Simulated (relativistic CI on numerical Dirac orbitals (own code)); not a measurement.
# Ac X: computed level list

Calculated at this level of theory: Dirac-Coulomb-Breit CI, orbitals from a KLI potential per configuration, model QED (radiative potential, 1s self-energy scaled to tabulated hydrogen-like ionisation energies), unscaled Slater integrals (own radial code, finite nucleus).

Configuration list (outside the closed core [Xe] 4f14): 5d10 6s2, 5d10 6s 6p, 5d10 6s 6d, 5d10 6s 5f, 5d10 6s 6f, 5d9 6s2 5f, 5d10 6p 6d, 5d10 6s 6g, 5d10 6s 7s, 5d10 5f 6d, 5d9 6s2 6p, 5d10 6p2, 5d9 5f 6p2, 5d10 5f2, 5d9 5f3, 5d10 5f 6p, 5d9 5f2 6p. Double excitations out of closed p, d and f shells are left out; levels of such configurations are missing from the list, as are those of other unlisted configurations, and high levels can miss mixing partners. Some configurations lack a partner that the ground configuration has and come out too high, among them 5d9 6s2 6p.

```
No.  Configuration  Term  J  E (cm⁻¹)    %  Next component (%)  Lifetime (s)
  1       5d10 6s2    1S  0         0   99       1 5d10 6p2 1S              
  2     5d10 6s 6p   3P°  0    118128   99                                  
  3     5d10 6s 6p   3P°  1    128099   82              17 1P°      1.49e-09
  4     5d10 6s 6p   3P°  2    198632   99    1 5d9 5f 6p2 3P°      2.33e-04
  5     5d10 6s 6p   1P°  1    223992   80              18 3P°      5.46e-11
  6     5d10 6s 5f   3F°  2    296594   99    1 5d9 5f2 6p 3F°      5.52e-05
  7     5d10 6s 5f   3F°  3    298077   97               2 1F°      8.32e-05
  8     5d10 6s 5f   3F°  4    300759   99    1 5d9 5f2 6p 3F°      6.34e-04
  9       5d10 6p2    3P  0    303388   76               23 1S      7.29e-11
 10     5d10 6s 5f   1F°  3    311984   97               2 3F°      3.51e-04
 11       5d10 6p2    1D  2    368811   60               30 3P      9.08e-11
 12       5d10 6p2    3P  1    368943  100                          3.94e-11
 13     5d10 6s 6d    3D  2    427709   53               24 1D      2.26e-11
 14     5d10 6s 6d    3D  1    428441   99     1 5d10 5f 6p 3D      1.88e-11
 15     5d10 6s 6d    3D  2    437932   40      34 5d10 6p2 3P      3.76e-11
 16     5d10 6s 6d    3D  3    439080   91     6 5d10 5f 6p 3D      3.20e-11
 17     5d10 5f 6p    3G  3    451132   71               21 1F      2.27e-10
 18     5d10 5f 6p    3F  2    454967   32               23 1D      4.89e-11
 19     5d10 5f 6p    3D  3    462195   39               33 3F      9.88e-11
 20     5d10 5f 6p    3G  4    462328   47               30 3F      2.12e-10
 21       5d10 6p2    1S  0    474841   74               23 3P      3.07e-11
 22     5d10 6s 6d    1D  2    478801   33    29 5d10 5f 6p 3F      2.00e-11
 23     5d10 6s 7s    3S  1    520562  100                          1.71e-11
 24     5d10 5f 6p    1F  3    526877   39               33 3F      6.84e-11
 25     5d10 5f 6p    3F  4    531005   57               42 3G      6.47e-11
 26     5d10 6s 7s    1S  0    533028   99       1 5d10 6p2 1S      1.79e-11
 27     5d10 5f 6p    3G  5    535076  100                          6.63e-11
 28     5d9 6s2 6p   3P°  2    536388   58              28 3D°      9.61e-09
 29     5d10 5f 6p    3D  2    536846   62               32 3F      4.71e-11
 30     5d10 5f 6p    3D  3    537178   55               24 3F      5.40e-11
 31     5d9 6s2 6p   3F°  3    539771   47              33 1F°      1.83e-08
 32     5d10 5f 6p    3D  1    541417   99     1 5d10 6s 6d 3D      4.49e-11
 33     5d10 5f 6p    1G  4    544468   75               12 3F      7.00e-11
 34     5d10 5f 6p    1D  2    557337   67               17 3D      3.04e-11
 35     5d10 6p 6d   3F°  2    565574   73              18 1D°      1.34e-10
 36     5d10 6p 6d   3D°  1    585228   50              19 1P°      2.19e-11
 37     5d9 6s2 6p   3F°  2    588517   78              11 1D°      2.45e-09
 38     5d10 6p 6d   3F°  3    588957   62              18 3D°      6.28e-11
 39     5d10 6p 6d   3P°  2    590268   43              32 3D°      3.38e-11
 40     5d9 6s2 6p   3D°  1    596410   40              28 3P°      3.37e-11
 41       5d10 5f2    3H  4    614181   97                3 1G      7.46e-08
 42       5d10 5f2    3H  5    617367  100                          2.62e-05
 43     5d9 6s2 6p   3F°  4    618330   98    2 5d10 6p 6d 3F°      1.71e-08
 44       5d10 5f2    3F  2    620368   97                2 1D      5.65e-09
 45       5d10 5f2    3H  6    620639   99                1 1I      2.81e-04
```

Energies count from the lowest computed level; ° marks odd parity; lifetimes are radiative, by E1, M1, E2, M2, E3 decay to levels of this space only; some are left blank where a channel outside the calculation adds to the decay or the decay crosses a small, uncertain gap.

The mean weight of the leading LS term, summed over parents, in these 45 levels is 75 %, and that of the leading jj configuration (from the same eigenvectors) 88 %, so jj coupling describes them better and the LS labels are nominal.

At this charge transitions that keep the count of f electrons are usually good to a few per cent. Levels and lines within the n = 5 or 6 shells can be off by up to 10 % or somewhat more, and those that change n by about 2 %, since core polarisation is missing. Levels that differ in their count of f electrons can be misplaced by several ten thousand cm⁻¹, since the correlation energy of f electrons is missing or only estimated; rates across such gaps can be off by orders of magnitude.

LS names give the leading component of a level, which can be under half, so a name can repeat, a term be missing and a line seem to break the LS rules.

Run time: the calculation behind this took 2.4 s (wall time) on one thread of Arm Neoverse V2. The host was shared with other jobs.
